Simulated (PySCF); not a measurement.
Magnetic shielding above rings: a mixed set.

Probes without a nucleus sit at each ring's centroid and 1 Å off its mean plane on both sides; NICS is minus the shielding there, NICSzz its component along the normal. Level: GIAO PBE0/pcSseg-1 (PySCF, non-relativistic, gas phase) on the GFN2-xTB geometries, one conformer each. Atom numbers follow the mapped SMILES.

**Question.** Order these rings by mean NICS(1)zz, lowest (most negative) first (ppm).
A. ring C3–C4–P7 in `[CH3:1][CH2:2][C@@H:3]1[C@H:4]([CH2:5][CH3:6])[P@@H+:7]1[PH2:8]` (charge +1)
B. ring C2–C4–C5–C6 in `[F:1][C:2]1([SiH3:3])[CH2:4][CH2:5][CH2:6]1`
C. ring C3–P4–C5–C6–P7–C8 in `[CH3:1][CH2:2][c:3]1[p:4][cH:5][cH:6][p:7][c:8]1[CH3:9]`
D. ring C2–N3–N4–C8–P9 in `[CH3:1][c:2]1[n:3][n:4]([CH:5]2[CH2:6][CH2:7]2)[cH:8][p:9]1`
E. ring C3–C6–C7 in `[CH2:1]=[CH:2][C:3]1([CH:4]=[CH2:5])[CH2:6][C@H:7]1[C:8](=[O:9])[F:10]`
F. ring C3–C4–C5–Si6–C7–C9 in `[CH3:1][CH2:2][C@@H:3]1[CH2:4][CH2:5][SiH2:6][C@@H:7]([F:8])[CH2:9]1`
G. ring Si3–O5–C6–C8–O10 in `[CH2:1]=[CH:2][Si:3]1([CH3:4])[O:5][C:6](=[O:7])[C:8](=[O:9])[O:10]1`

**Answer.** D (-27.4), C (-23.5), E (-21.2), A (-18.8), G (-1.8), B (2.1), F (4.2).

```csv
SMILES,ring,NICS(0),NICS(1),NICS(1)zz,HOMA,rms pucker (Å),ring atoms with four or more neighbours
Cc1nn(C2CC2)cp1,5-membered ring with 2 N and P; formal bonds all aromatic,-11.8,-11.9,-27.4,0.83,0.00,0
CCc1pccpc1C,6-membered ring with 2 P; formal bonds all aromatic,-6.4,-9.8,-23.5,0.80,0.00,0
C=CC1(C=C)C[C@H]1C(=O)F,3-membered carbocycle; formal bonds all single,-42.2,-7.7,-21.2,–,0.00,3
CC[C@@H]1[C@H](CC)[P@@H+]1P,3-membered ring with P; formal bonds all single,-35.9,-8.9,-18.8,–,0.00,3
C=C[Si]1(C)OC(=O)C(=O)O1,5-membered ring with 2 O and Si; formal bonds all single,-1.6,-2.1,-1.8,–,0.01,1
FC1([SiH3])CCC1,4-membered carbocycle; formal bonds all single,-1.5,-1.4,2.1,–,0.10,4
CC[C@@H]1CC[SiH2][C@@H](F)C1,6-membered ring with Si; formal bonds all single,-1.3,-1.8,4.2,–,0.25,6
```

NICS(0) gives another order. The isotropic NICS(1) gives another order. HOMA uses Krygowski's 1993 parameters; it is left out where a ring has a four-coordinate atom, a triple bond, no multiple bond or a kind of bond without parameters. NICS(1) and NICS(1)zz are means over the two faces.

Run times: 7 timed runs behind this (PBE0/pcSseg-1 NMR shielding; inputs of 15 to 24 atoms) needed 13 to 94 s of wall time each (median 48 s), on one thread of various Arm Neoverse and Intel Xeon processors (where recorded). Some hosts were shared, so the times are rough.
